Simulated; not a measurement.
`FC[NH][ZnH]`, charge 0, multiplicity 1.

(1) Give a relaxed structure at PBE0-D4/def2-TZVP (the Gaussian-basis code of the program). (An estimate is asked.)

## Answers

(1) Computed: 
```xyz
8

F    -0.429    1.770   -0.363
C    -0.905    0.438   -0.274
N     0.107   -0.518   -0.400
Zn    1.429   -0.739    0.855
H    -1.391    0.379    0.704
H    -1.656    0.351   -1.065
H     0.351   -0.678   -1.367
H     2.493   -1.004    1.909
```

Wall time of a run on this molecule (8 atoms): PBE0-D4/def2-TZVP relaxation, 15 s. It ran on 4 threads of Intel Xeon Platinum 8581C. The host was shared, and the program was a development build.
